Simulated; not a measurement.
The numbers below are computed, except where a source is named.
The erbium ion Er+, 67 electrons, occupied as [Kr] 4d10 4f12 5s2 5p5.5 6s1 6p0.5 (fractional occupations, a model configuration).

Level of theory: Dirac Kohn-Sham, PBE, spin-unpolarised, spherical densities, finite nucleus; open shells fill j = l - 1/2 first; Fermi nuclear charge, rms radius 5.2516 fm (a radial shooting solver on a logarithmic mesh with Libxc functionals).

Energy parts (eV):
| part | energy |
|---|---|
| total | -356406.10 |
| kinetic | 393297.29 |
| electron-nucleus | -881173.01 |
| Hartree | 139060.95 |
| exchange-correlation | -7591.33 |

Orbitals (lengths in bohr, moments of r in powers of bohr):
orbital  occ.  eigenvalue (eV)       <r^4>   <1/r>  small-component weight
1s1/2       2        -57303.76   8.647e-07   77.54                6.48e-02
2s1/2       2        -9629.594   0.0001338   18.65                1.45e-02
2p1/2       2        -9173.493  0.00008188   18.63                1.45e-02
2p3/2       4        -8256.621   0.0001118   16.15                1.33e-02
3s1/2       2        -2164.782    0.005077   6.826                4.66e-03
3p1/2       2        -1964.398    0.004556   6.742                4.60e-03
3p3/2       4        -1771.822    0.005744   6.110                4.27e-03
3d3/2       4        -1428.762    0.004039   5.995                4.15e-03
3d5/2       6        -1386.672    0.004338   5.841                4.05e-03
4s1/2       2        -434.6600      0.1241   2.854                1.50e-03
4p1/2       2        -354.5490      0.1394   2.745                1.41e-03
4p3/2       4        -311.2572      0.1764   2.527                1.29e-03
4d3/2       4        -179.3549      0.2462   2.304                1.11e-03
4d5/2       6        -171.4925      0.2660   2.250                1.07e-03
4f5/2       6         -13.3510       2.553   1.667                6.41e-04
4f7/2       6         -12.2621       2.941   1.638                6.24e-04
5s1/2       2         -61.4845       4.613   1.068                3.03e-04
5p1/2       2         -39.7598       7.902  0.9385                2.38e-04
5p3/2     3.5         -34.2840       10.67  0.8622                2.07e-04
6s1/2       1         -10.1973       283.1  0.3604                3.99e-05
6p1/2     0.5          -6.6302       671.5  0.2890                2.60e-05
6p3/2       0          -6.1449       835.6  0.2724                2.37e-05

The highest occupied level is 6p1/2 at -6.630 eV. The electron density at the nucleus is 8.728e+05 e/bohr^3.

Run on one thread of a shared host, so times are rough (Arm Neoverse N1): 0.23 s of CPU time, 0.23 s wall, 15 iterations on 2360 mesh points.
